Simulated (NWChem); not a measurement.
```
            SMILES           formula       geometry optimised at
-  ---------------  ----------------  --------------------------
A           C[Si]F   CH3FSi, singlet               PBE0/def2-SVP
B        CC(C)(C)C             C5H12               PBE0/def2-SVP
C  [Ge]([CH3])[Cl]  CH3ClGe, singlet               PBE0/def2-SVP
D       Cl[SiH2]CO          CH5ClOSi  B3LYP/6-31G* (spherical d)
```

Rank by dipole moment, lowest first, as NWChem gives it at B3LYP/def2-TZVP. Flexible species stand in one conformer each, which need not be the lowest.

B (0.00 D), A (1.60 D), C (2.24 D), D (2.51 D)
